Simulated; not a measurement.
Co IV, 24 electrons, occupied as [Ar] 3d6. Method: Dirac Kohn-Sham, OLYP, spin-unpolarised, spherical densities, finite nucleus; open shells are shared between the two j in proportion to 2j + 1; Fermi nuclear charge, rms radius 3.7875 fm; computed with a radial shooting solver on a logarithmic mesh with Libxc functionals.

Spin-orbit splittings of the eigenvalues, e(l+1/2) - e(l-1/2), with zeta = 2 splitting/(2l+1) and mean radii in bohr:

shell	occ.	splitting (eV)	zeta (eV)	<r> j=l-1/2	<r> j=l+1/2
2p	6	14.82	9.883	0.2227	0.2258
3p	6	1.893	1.262	0.7977	0.8066
3d	6	0.2231	0.08925	0.9338	0.9377
4p	0	0.1828	0.1218	2.554	2.572

Time and hardware: the run behind this needed 0.18 s (wall time) on one thread (processor not recorded).
